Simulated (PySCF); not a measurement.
This PySCF input asks for the NMR shieldings of `C/C(=C\Cl)[CH2][GeH2][CH2][SiH3]`, C5H13ClGeSi; the geometry comes from GFN2-xTB.

```python
import basis_set_exchange as bse
import numpy as np
from pyscf import gto, dft
from pyscf.prop import nmr

atoms = """
C    -2.571130   -0.059428   -0.868792
C    -1.575711    0.195177    0.215984
C    -1.334372    1.393049    0.733766
Cl   -2.132986    2.844491    0.238012
C    -0.798560   -0.990140    0.677379
Ge    0.628200   -1.469207   -0.632973
C     1.710403    0.107851   -1.101445
Si    2.806750    0.721063    0.323201
H    -2.080837   -0.561739   -1.704009
H    -3.016742    0.865802   -1.221631
H    -3.360801   -0.715199   -0.503140
H    -0.613323    1.560359    1.518211
H    -0.319751   -0.785850    1.634935
H    -1.464176   -1.843685    0.808816
H     1.471191   -2.575358   -0.045176
H     0.007531   -2.074171   -1.877086
H     1.031555    0.902117   -1.411384
H     2.333186   -0.130565   -1.962565
H     3.684636   -0.365364    0.766248
H     1.975405    1.151200    1.450660
H     3.610613    1.846541   -0.158537
"""
names = dict.fromkeys(["C", "Cl", "Ge", "Si", "H"], "pcSseg-1")
basis = {el: gto.basis.parse(bse.get_basis(n, elements=[el], fmt="nwchem")) for el, n in names.items()}
mol = gto.M(atom=atoms, basis=basis, charge=0, verbose=0)
mf = dft.RKS(mol, xc="PBE0")
mf.grids.level = 2
mf.grids.alignment = dft.numint.BLKSIZE   # the property module wants whole blocks of grid points
mf.conv_tol = 1e-9
mf.kernel()

calc = nmr.RKS(mf)   # GIAO
C = mf.mo_coeff
Co = C[:, mf.mo_occ > 0]
resp = mf.gen_response(singlet=True, hermi=2)
def vind(x):   # induced exchange potential for any number of trial vectors
    d = np.einsum("pi,xij,qj->xpq", C, 2 * x.reshape(-1, C.shape[1], Co.shape[1]), Co, optimize=True)
    return np.einsum("xpq,pi,qj->xij", resp(d - d.transpose(0, 2, 1)), C, Co, optimize=True).ravel()
mo1, _ = nmr.rhf.solve_mo1(calc, with_cphf=vind)
sigma = calc.kernel(mo1)
for i, s in enumerate(sigma):   # ppm
    print("%2d %-2s %9.2f" % (i, mol.atom_pure_symbol(i), np.trace(s) / 3))
```

Task: What are the results?

Result: 
```
 0 C     167.67
 1 C      42.75
 2 C      64.95
 3 Cl    774.57
 4 C     162.88
 5 Ge   1469.24
 6 C     202.08
 7 Si    421.95
 8 H      29.99
 9 H      28.98
10 H      30.23
11 H      25.83
12 H      29.62
13 H      29.91
14 H      27.77
15 H      27.32
16 H      31.75
17 H      31.97
18 H      27.85
19 H      27.85
20 H      27.52
```

These numbers come from an equivalent density-fitted implementation of the same equations, which agrees with the script to about 0.01 ppm for H and up to a few tenths of a ppm for heavy atoms, so last digits may differ.

Relativistic effects, spin–orbit coupling among them, are left out; they matter for Ge and for the light atoms bonded to it.

Size and cost of the density-fitted run: 239 basis functions, 88 s wall time on 1 thread of an Intel Xeon, shared host; peak memory 1.1 GiB.
